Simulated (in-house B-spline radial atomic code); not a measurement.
Ionising Pa VI (Pa5+) with different functionals

Computed with an all-electron radial atomic-structure program (B-spline basis): scalar-relativistic (spin-free X2C) Hamiltonian, Fermi nucleus of rms radius 5.69952 fm, spin-polarised at highest spin, spherical fractional occupations for the functionals, the average over the highest-spin determinants for Hartree-Fock. The ionisation energy is the difference of two self-consistent energies, [Xe] 4f14 5d10 6s2 6p6 → [Xe] 4f14 5d10 6s2 6p5, without Breit or QED terms; ε is the level of the shell that loses the electron (its least bound occupied spin orbital). There is no spin-orbit coupling in this Hamiltonian.

Hybrids are left out here: with spherical fractional occupations of an open shell their exact exchange keeps a self-interaction that integer-occupation calculations don't have.

```tsv
method	rung	ΔSCF (eV)	-ε(6p) (eV)
Hartree-Fock	Hartree-Fock	75.59	76.10
LDA VWN5	LDA	76.62	70.40
LDA PW92	LDA	76.62	70.39
LDA exchange-only	LDA	74.93	68.77
PBE	GGA	76.30	70.15
PBEsol	GGA	76.38	70.21
BLYP	GGA	76.10	69.91
RPBE	GGA	76.25	70.11
PW91	GGA	76.40	70.23
BP86	GGA	76.45	70.27
AM05	GGA	76.39	70.22
OLYP	GGA	76.43	70.32
TPSS	meta-GGA	76.38	70.27
SCAN	meta-GGA	76.76	70.74
r2SCAN	meta-GGA	76.69	70.66
revTPSS	meta-GGA	76.45	70.36
```

Question: How do they compare with the NIST value?

Answer: NIST lists 72 eV ± 2 (tabulated theory, ground level to ground level). Errors run from +2.93 to +4.76 eV. The correlated functionals all miss on the same side by more than they spread, so the cause is common to them (spin-orbit coupling, Breit-QED terms, multiplet and fine-structure energies, or a listed next ion that isn't the cheapest removal here) and closeness doesn't rank the functionals. Hartree-Fock also lacks correlation.

Time and hardware: 16 timed runs behind this took 0.54 to 1.1 s of wall time each (median 0.61 s), on one thread (processor not recorded).
